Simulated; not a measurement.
Species: Nd3+. Configuration: [Kr] 4d10 4f3 5s2 5p5 5f1 (not the ground configuration).

Calculated with a radial shooting solver on a logarithmic mesh with Libxc functionals: scalar-relativistic Kohn-Sham, PBEsol, spin-polarised, spherical densities, finite nucleus; open shells are filled with parallel spins first (spin-orbit coupling, left out, can overturn this in heavy ions); Fermi nuclear charge, rms radius 4.9123 fm.

Energy parts (hartree):
| part | energy |
|---|---|
| total | -9617.1271 |
| kinetic | 10234.1118 |
| electron-nucleus | -23283.0362 |
| Hartree | 3649.1668 |
| exchange-correlation | -217.3695 |

Orbitals (lengths in bohr, moments of r in powers of bohr; <r^-3> diverges for s and p1/2; r(90%) holds 90 % of the orbital's charge):
orbital,occ.,eigenvalue (hartree),<1/r>,r(90%),<r^-3>,<r>
1s up,1,-1595.539,66.02,0.0427,-,0.02364
1s down,1,-1595.536,66.02,0.0427,-,0.02364
2s up,1,-259.2712,15.25,0.156,-,0.1010
2s down,1,-259.2691,15.25,0.156,-,0.1010
2p up,3,-231.9726,14.38,0.145,9011,0.08881
2p down,3,-231.9700,14.38,0.145,9011,0.08881
3s up,1,-57.38130,5.558,0.391,-,0.2665
3s down,1,-57.34366,5.560,0.391,-,0.2664
3p up,3,-48.77047,5.252,0.396,1833,0.2647
3p down,3,-48.73277,5.255,0.396,1835,0.2645
3d up,5,-36.80650,4.985,0.378,250.3,0.2419
3d down,5,-36.77675,4.988,0.377,250.6,0.2417
4s up,1,-12.56742,2.331,0.871,-,0.6066
4s down,1,-12.47130,2.331,0.871,-,0.6064
4p up,3,-9.74099,2.149,0.933,401.7,0.6419
4p down,3,-9.64443,2.149,0.933,401.7,0.6416
4d up,5,-5.71981,1.883,1.06,45.42,0.7032
4d down,5,-5.62188,1.883,1.06,45.43,0.7029
4f up,3,-1.43635,1.362,1.59,5.695,0.9437
4f down,0,-1.33842,1.356,1.61,5.664,0.9520
5s up,1,-2.75470,0.9387,2.02,-,1.413
5s down,1,-2.66649,0.9323,2.03,-,1.422
5p up,3,-2.01779,0.8173,2.31,64.67,1.601
5p down,2,-1.93890,0.8089,2.33,62.94,1.616
5d up,0,-1.07792,0.6059,3.14,4.965,2.126
5d down,0,-1.01830,0.5945,3.20,4.705,2.159
5f up,1,-0.44178,0.3016,6.15,0.3030,4.196
6s up,0,-0.90830,0.4066,4.49,-,3.174
6s down,0,-0.86294,0.4083,4.43,-,3.156
6p up,0,-0.72039,0.3459,5.20,12.52,3.698
6f up,0,-0.25078,0.1826,11.0,0.1614,7.696

The highest occupied level is 5f up at -12.021 eV. The configuration is held as typed, so some empty levels lie below it. Summed over all electrons, <r^2> = 53.08 bohr^2, which gives a Langevin (diamagnetic) susceptibility term of -42 x 10^-6 cm^3/mol. Spin moment in Bohr magnetons: 5. The density falls to 0.001 e/bohr^3 at r = 4.53 bohr. The spin density at the nucleus is -1.745 e/bohr^3 (1s -0.413, 2s -0.191, 3s -5.076, 4s 0.149, 5s 3.785).

Cost: the run behind this took 0.19 s of wall time on one thread (processor not recorded).
